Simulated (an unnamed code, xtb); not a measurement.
One start, two levels: [trisilylamine]+ (intended: bonds 9 H–Si, 3 N–Si), flat 2D drawing taken as the geometry.

```xyz
13

Si    -0.9085     1.2617    -0.7915
N     -0.0004    -0.0002     0.0004
Si    -0.7490    -0.9615     1.2492
Si     1.6564    -0.3008    -0.4566
H     -1.6690     2.3185    -1.4546
H      0.2587     1.5823    -1.6192
H     -2.0716     0.9422     0.0333
H     -1.3759    -1.7666     2.2950
H      0.4911    -1.7170     1.4111
H     -1.9935    -0.2034     1.0867
H      3.0489    -0.5535    -0.8407
H      1.7335    -1.3757     0.5301
H      1.5793     0.7740    -1.4432
```
Charge +1, spin multiplicity 2.

With GFN2-xTB as run in xtb 6.7.1 the first stationary point (minimum) lies 93.8 kcal/mol below the start; the intended bonds are there; point group C3h.

Problem. What does PBE0/def2-TZVP, unrestricted (unnamed code) give from the same start?

Solution. A different structure: the first stationary point (very flat minimum (lowest mode 14 cm⁻¹; its symmetry is not resolved)) lies 181.2 kcal/mol below the start; it ends as a complex of H7NSi3 + H2 (closest contact H11···H13 2.7 Å, total charge +1); point group C1.
Bond lengths (Å): Si1–N2 1.792, Si1–H5 1.483, Si1–H7 1.482, N2–Si3 1.821, N2–Si4 1.646, Si3–H8 1.476, Si3–H9 1.479, Si3–H10 1.476, Si4–H11 1.471, Si4–H12 1.470, H6–H13 0.747; angles (°): N2–Si1–H5 107.0, N2–Si1–H7 106.6, H5–Si1–H7 116.0, Si1–N2–Si3 115.2, Si1–N2–Si4 123.9, Si3–N2–Si4 120.8, N2–Si3–H8 106.3, N2–Si3–H9 105.0, N2–Si3–H10 105.7, H8–Si3–H9 112.9, H8–Si3–H10 112.9, H9–Si3–H10 113.3, N2–Si4–H11 118.8, N2–Si4–H12 119.2 (the first ones only); closest contact between the pieces: H11···H13 2.69. The run left the plane of its flat start without a push: numerical noise or an electronic solution of lower symmetry broke it.
GFN2-xTB: This xTB method has no spin polarisation; the multiplicity only sets the occupations.
PBE0: Another start of this set ends 23.4 kcal/mol lower at this level (the intended structure, bonds 9 H–Si, 3 N–Si; C3h).
PBE0: <S²> = 0.76.
PBE0: Which piece holds the charge and spin is not read from the run.
PBE0: Distances between the pieces and their soft modes are only loosely converged. Bonds are judged by distance (1.2 times the sum of covalent radii, 1.32 for bridging hydrogen, 1.5 where pieces are held stiffly; atoms across a flat four-ring of two O, N, S or halogen bridges, and doubly bridged s-block atoms, are not joined).
